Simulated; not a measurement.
Relaxation of [CdH3]− (start shape: pyramidal, angles summing to 284°). Method: MP2/def2-TZVPD with def2 ECPs, restricted, no frozen orbitals as run.

Input:
```yaml
crystal:
  periodic: [false, false, false]
  atoms:
    - { symbol: Cd, position_ang: [0.0, 0.0, 0.6721] }
    - { symbol: H, position_ang: [1.4341, 0.0, -0.224] }
    - { symbol: H, position_ang: [-0.717, 1.2419, -0.224] }
    - { symbol: H, position_ang: [-0.717, -1.2419, -0.224] }
basis:
  gaussian: { orbitals: def2-TZVPD }
correlation:
  method: mp2
scf:
  omitted_lower_state_checks: [cluster_reference, increment]
total_charge: -1
magnetization:
  spin_polarized: false
relax:
  f_tol: 0.004
  max_steps: 150
  escape_saddle: false
```

Output:

```
[...]
these checks for a lower state are left out or cut short: cluster_reference, increment
integrals: 0.02 GiB planned
678 factors; integrals over basis functions are off by at most 2.9e-4 eV
mean field: 0.11 GiB planned
mean field evaluation 1: about -4583.2356 eV, gradient 1.8e1 eV
mean field evaluation 2: about -4583.2363 eV, gradient 1.8e1 eV
mean field evaluation 4: about -4584.1147 eV, gradient 1.7e0 eV
mean field evaluation 8: about -4584.1350 eV, gradient 2.1e-4 eV
mean field -4584.13499288 eV, -168.4638537500 hartree, gradient 2.1e-6 eV, S^2 0.000000; 0 other end points of the search recorded, 0 dependent functions left out
reference -4584.13499288 eV, -168.4638537500 hartree; 12, 12 occupied and 55, 55 virtual orbitals, 678 factors
densities: 0.09 GiB planned
second order -15.44230666 eV of doubles, -0.00000000 eV of singles
the calculation of the forces begins
relax step   1: F+E_penalty+E_count = -4599.57729954 eV  Δ(F+E_penalty+E_count) = +0.000e0 eV  max|allowed force component| = 1.663e0 eV/Å  Δτ_max = 0.0000 Å  (42 SCF iters, accepted)
these checks for a lower state are left out or cut short: starts, cluster_reference, orbital_swaps, neighbouring_geometries, increment
integrals: 0.02 GiB planned
678 factors; integrals over basis functions are off by at most 3.0e-4 eV
mean field: 0.11 GiB planned
mean field evaluation 16: about -4585.4176 eV, gradient 1.4e-1 eV
mean field -4585.41866698 eV, -168.5110279030 hartree, gradient 2.3e-6 eV, S^2 0.000000; 0 other end points of the search recorded, 0 dependent functions left out
reference -4585.41866698 eV, -168.5110279030 hartree; 12, 12 occupied and 55, 55 virtual orbitals, 678 factors
densities: 0.09 GiB planned
second order -15.24385312 eV of doubles, -0.00000000 eV of singles
the calculation of the forces begins
relax step   2: F+E_penalty+E_count = -4600.66252009 eV  Δ(F+E_penalty+E_count) = -1.085e0 eV  max|allowed force component| = 1.921e0 eV/Å  Δτ_max = 0.1949 Å  (37 SCF iters, accepted)
these checks for a lower state are left out or cut short: starts, cluster_reference, orbital_swaps, neighbouring_geometries, increment
integrals: 0.02 GiB planned
678 factors; integrals over basis functions are off by at most 3.4e-4 eV
mean field: 0.11 GiB planned
mean field evaluation 32: about -4586.0418 eV, gradient 1.5e-6 eV
mean field -4586.04175042 eV, -168.5339257972 hartree, gradient 1.5e-6 eV, S^2 0.000000; 0 other end points of the search recorded, 0 dependent functions left out
reference -4586.04175042 eV, -168.5339257972 hartree; 12, 12 occupied and 55, 55 virtual orbitals, 678 factors
densities: 0.09 GiB planned
second order -15.17234067 eV of doubles, -0.00000000 eV of singles
the calculation of the forces begins
relax step   3: F+E_penalty+E_count = -4601.21409109 eV  Δ(F+E_penalty+E_count) = -5.516e-1 eV  max|allowed force component| = 1.320e0 eV/Å  Δτ_max = 0.1962 Å  (36 SCF iters, accepted)
these checks for a lower state are left out or cut short: starts, cluster_reference, orbital_swaps, neighbouring_geometries, increment
integrals: 0.02 GiB planned
678 factors; integrals over basis functions are off by at most 3.7e-4 eV
mean field: 0.11 GiB planned
mean field -4586.30032823 eV, -168.5434283563 hartree, gradient 4.1e-7 eV, S^2 0.000000; 0 other end points of the search recorded, 0 dependent functions left out
reference -4586.30032823 eV, -168.5434283563 hartree; 12, 12 occupied and 55, 55 virtual orbitals, 678 factors
densities: 0.09 GiB planned
second order -15.15874712 eV of doubles, -0.00000000 eV of singles
the calculation of the forces begins
relax step   4: F+E_penalty+E_count = -4601.45907534 eV  Δ(F+E_penalty+E_count) = -2.450e-1 eV  max|allowed force component| = 4.098e-1 eV/Å  Δτ_max = 0.2000 Å  (35 SCF iters, accepted)
these checks for a lower state are left out or cut short: starts, cluster_reference, orbital_swaps, neighbouring_geometries, increment
integrals: 0.02 GiB planned
678 factors; integrals over basis functions are off by at most 3.9e-4 eV
mean field: 0.11 GiB planned
mean field -4586.33014887 eV, -168.5445242447 hartree, gradient 5.2e-6 eV, S^2 0.000000; 0 other end points of the search recorded, 0 dependent functions left out
reference -4586.33014887 eV, -168.5445242447 hartree; 12, 12 occupied and 55, 55 virtual orbitals, 678 factors
densities: 0.09 GiB planned
second order -15.15244175 eV of doubles, -0.00000000 eV of singles
the calculation of the forces begins
relax step   5: F+E_penalty+E_count = -4601.48259061 eV  Δ(F+E_penalty+E_count) = -2.352e-2 eV  max|allowed force component| = 8.768e-3 eV/Å  Δτ_max = 0.0833 Å  (31 SCF iters, accepted)
these checks for a lower state are left out or cut short: starts, cluster_reference, orbital_swaps, neighbouring_geometries, increment
integrals: 0.02 GiB planned
678 factors; integrals over basis functions are off by at most 3.9e-4 eV
mean field: 0.11 GiB planned
mean field -4586.32810966 eV, -168.5444493053 hartree, gradient 2.2e-6 eV, S^2 0.000000; 0 other end points of the search recorded, 0 dependent functions left out
reference -4586.32810966 eV, -168.5444493053 hartree; 12, 12 occupied and 55, 55 virtual orbitals, 678 factors
densities: 0.09 GiB planned
second order -15.15449591 eV of doubles, -0.00000000 eV of singles
the calculation of the forces begins
relax step   6: F+E_penalty+E_count = -4601.48260557 eV  Δ(F+E_penalty+E_count) = -1.496e-5 eV  max|allowed force component| = 2.221e-3 eV/Å  Δτ_max = 0.0018 Å  (29 SCF iters, accepted)
these checks for a lower state are left out or cut short: cluster_reference, increment
integrals: 0.02 GiB planned
678 factors; integrals over basis functions are off by at most 3.9e-4 eV
mean field: 0.11 GiB planned
mean field evaluation 64: about -4585.6311 eV, gradient 1.6e1 eV
mean field -4586.32810966 eV, -168.5444493053 hartree, gradient 2.2e-6 eV, S^2 0.000000; 1 other end points of the search recorded, 0 dependent functions left out
reference -4586.32810966 eV, -168.5444493053 hartree; 12, 12 occupied and 55, 55 virtual orbitals, 678 factors
densities: 0.09 GiB planned
second order -15.15449591 eV of doubles, -0.00000000 eV of singles
the calculation of the forces begins
Total energy: -4601.48260557 eV, -169.1013667579 hartree
Atom 0 at     0.000025    -0.000000     0.000055 Å, force    -0.000001    -0.000000    -0.000144 eV/Å
Atom 1 at     1.759908     0.000000     0.000024 Å, force     0.002221     0.000000     0.000048 eV/Å
Atom 2 at    -0.879917     1.524104     0.000010 Å, force    -0.001110     0.001923     0.000048 eV/Å
Atom 3 at    -0.879917    -1.524104     0.000010 Å, force    -0.001110    -0.001923     0.000048 eV/Å
Dipole moment:     0.000000     0.000000     0.000045 e Å
Checks for a lower state left out: cluster_reference, increment
```

Vibrations at the relaxed geometry, end of the output:

```
678 factors; integrals over basis functions are off by at most 3.9e-4 eV
mean field: 0.11 GiB planned
mean field -4586.32810979 eV, -168.5444493099 hartree, gradient 9.5e-6 eV, S^2 0.000000; 0 other end points of the search recorded, 0 dependent functions left out
reference -4586.32810979 eV, -168.5444493099 hartree; 12, 12 occupied and 55, 55 virtual orbitals, 678 factors
densities: 0.09 GiB planned
second order -15.15449497 eV of doubles, -0.00000000 eV of singles
the calculation of the forces begins
Total energy: -4601.48260644 eV, -169.1013667898 hartree
Atom 0 at     0.000025     0.000000     0.000055 Å, force    -0.000000    -0.000001    -0.000146 eV/Å
Atom 1 at     1.759909     0.000000     0.000024 Å, force     0.002220     0.000000     0.000049 eV/Å
Atom 2 at    -0.879917     1.524104     0.000010 Å, force    -0.001110     0.001923     0.000049 eV/Å
Atom 3 at    -0.879917    -1.524104     0.000010 Å, force    -0.001110    -0.001922     0.000049 eV/Å
Dipole moment:     0.000000     0.000000     0.000045 e Å
Vibrations: 522.49 522.49 579.44 1460.24 1460.24 1538.80 cm⁻¹, zero-point energy 0.377140 eV
Checks for a lower state left out: cluster_reference, increment
```

Outcome: the intended bonds are there, in a shape that is trigonal planar; minimum. Bonds are judged by distance (1.2 times the sum of covalent radii, 1.32 for bridging hydrogen, 1.5 where pieces are held stiffly; atoms across a flat four-ring of two O, N, S or halogen bridges, and doubly bridged s-block atoms, are not joined).
